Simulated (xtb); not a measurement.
As7In7H20 nanodot (charge 0, multiplicity 1), GFN2-xTB (xtb). Convergence was not reached.

```
xtb start.xyz --ohess tight --gfn 2 --chrg 0 --uhf 0 --iterations 400

# start.xyz
34

As    -2.389350     0.599452     0.589837
In    -0.866599    -0.878614     2.291456
In    -0.845958     2.294739    -0.891682
As     0.597446    -2.401206     0.586376
As     0.602853     0.578008    -2.405988
In     2.318159    -0.855171    -0.847594
In    -4.168026    -0.923125    -0.902932
As    -2.254068    -2.242993    -2.239209
In    -0.927901    -4.169654    -0.943819
In    -0.956704    -0.929385    -4.171463
As     0.927663     0.920392     3.658145
As     0.929950     3.656065     0.924809
In     2.766300     2.795633     2.800526
As     3.641077     0.934899     0.932492
H     -3.068635     1.569088     1.566525
H     -1.628092    -1.628980     3.721831
H     -1.627435     3.718285    -1.628849
H      1.568118    -3.070105     1.566676
H      1.567596     1.566207    -3.071233
H      3.718379    -1.628535    -1.628030
H     -5.030862     0.218139    -1.902176
H     -5.032457    -1.899556     0.217333
H     -3.122174    -3.120067    -3.115520
H      0.219505    -5.028621    -1.905835
H     -1.897802    -5.034574     0.213998
H      0.210325    -1.903331    -5.035724
H     -1.906346     0.216888    -5.030348
H      0.098911     1.591475     4.729410
H      1.604270     0.088411     4.714603
H      0.108901     4.747493     1.573652
H      1.622677     4.692175     0.075871
H      3.829384     3.827802     3.829821
H      4.711481     0.087543     1.602346
H      4.724461     1.593337     0.096412
```

The last lines of the output:

```
        37        2.0000           -1.7006045             -46.2758
        38        1.9646           -1.6915989             -46.0307 (HOMO)
        39        0.0354           -1.6839667             -45.8231 (LUMO)
        40                         -1.6702261             -45.4492
        41                         -1.6636773             -45.2710
        42                         -1.6555580             -45.0500
        43                         -1.6304679             -44.3673
       ...                                ...                  ...
       146                          7.7011705             209.5595
      -------------------------------------------------------------
                  HL-Gap            0.0076322 Eh            0.2077 eV
             Fermi-level           -1.6877827 Eh          -45.9269 eV


         :::::::::::::::::::::::::::::::::::::::::::::::::::::
         ::                     SUMMARY                     ::
         :::::::::::::::::::::::::::::::::::::::::::::::::::::
         :: total energy             -99.768586328105 Eh    ::
         :: gradient norm             22.855968104655 Eh/a0 ::
         :: HOMO-LUMO gap              0.207682054323 eV    ::
         ::.................................................::
         :: SCC energy               -99.853513488161 Eh    ::
         :: -> isotropic ES         -115.158688837949 Eh    ::
         :: -> anisotropic ES         -3.357664140427 Eh    ::
         :: -> anisotropic XC          3.327370846319 Eh    ::
         :: -> dispersion             -0.317867893472 Eh    ::
         :: repulsion energy           0.084927160056 Eh    ::
         :: add. restraining           0.000000000000 Eh    ::
         :: total charge              -0.000000105922 e     ::
         :::::::::::::::::::::::::::::::::::::::::::::::::::::

last geometry written to: xtblast.xyz

########################################################################
[ERROR] Program stopped due to fatal error
-7- Geometry optimization failed
-6- xtb_geoopt: Trying to recover from failed geometry optimization
-5- xtb_geoopt: Geometry optimization did not converge
-4- optimizer_ancopt: Could not relax/optimize structure
-3- optimizer_relax: SCF not converged, aborting...
-2- xtb_calculator_singlepoint: Electronic structure method terminated
-1- scf: Self consistent charge iterator did not converge
########################################################################
```
